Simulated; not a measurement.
Species: Cn. Configuration: [Hg] 5f14 6p4 6d10 7s2 7d2 (a chosen configuration; the ground configuration is not known). Calculated with a radial shooting solver on a logarithmic mesh with Libxc functionals: scalar-relativistic Kohn-Sham, PBEsol, spin-polarised, spherical densities, finite nucleus; open shells are filled with parallel spins first (spin-orbit coupling, left out, can overturn this in heavy ions); Fermi nuclear charge, rms radius 6.07 fm (estimated from 0.836 A^(1/3) + 0.57 fm).

Unscreened Slater integrals over Kohn-Sham orbitals (hartree). They are taken over the spin-up orbitals. Empty in this configuration: 7p.

F0(7d,7d): 0.13438
F2(7d,7d): 0.072699
F4(7d,7d): 0.048193
F0(7d,7s): 0.17007
G2(7d,7s): 0.0071703
F0(7d,6d): 0.17228
F2(7d,6d): 0.022447
F4(7d,6d): 0.0074730
G0(7d,6d): 0.0032824
G2(7d,6d): 0.0041803
G4(7d,6d): 0.0034420
F0(7d,6p): 0.17391
F2(7d,6p): 0.015010
G1(7d,6p): 0.0059818
G3(7d,6p): 0.0041379
F0(7d,7p): 0.16516
F2(7d,7p): 0.057764
G1(7d,7p): 0.045613
G3(7d,7p): 0.028460
F0(7s,7s): 0.41496
F0(7s,6d): 0.46785
G2(7s,6d): 0.15728
F0(7s,6p): 0.49964
G1(7s,6p): 0.059827
F0(7s,7p): 0.32514
G1(7s,7p): 0.15998
F0(6d,6d): 0.57426
F2(6d,6d): 0.30800
F4(6d,6d): 0.20786
F0(6d,6p): 0.65126
F2(6d,6p): 0.32543
G1(6d,6p): 0.36814
G3(6d,6p): 0.23320
F0(6d,7p): 0.34429
F2(6d,7p): 0.11863
G1(6d,7p): 0.052720
G3(6d,7p): 0.042517
F0(6p,6p): 0.78441
F2(6p,6p): 0.43084
F0(6p,7p): 0.35609
F2(6p,7p): 0.084974
G0(6p,7p): 0.012882
G2(6p,7p): 0.018121
F0(7p,7p): 0.28044
F2(7p,7p): 0.15104

Derived for the open shells (J is the average intra-shell exchange parameter used in DFT+U). 6p: J = F2/5 = 0.08617 hartree. 7d: Racah B = F2/49 - 5 F4/441 = 0.0009373 hartree, C = 35 F4/441 = 0.003825 hartree, C/B = 4.08, F4/F2 = 0.663, J = (F2 + F4)/14 = 0.008635 hartree.

The calculation behind this took 0.44 s on one thread (processor not recorded).
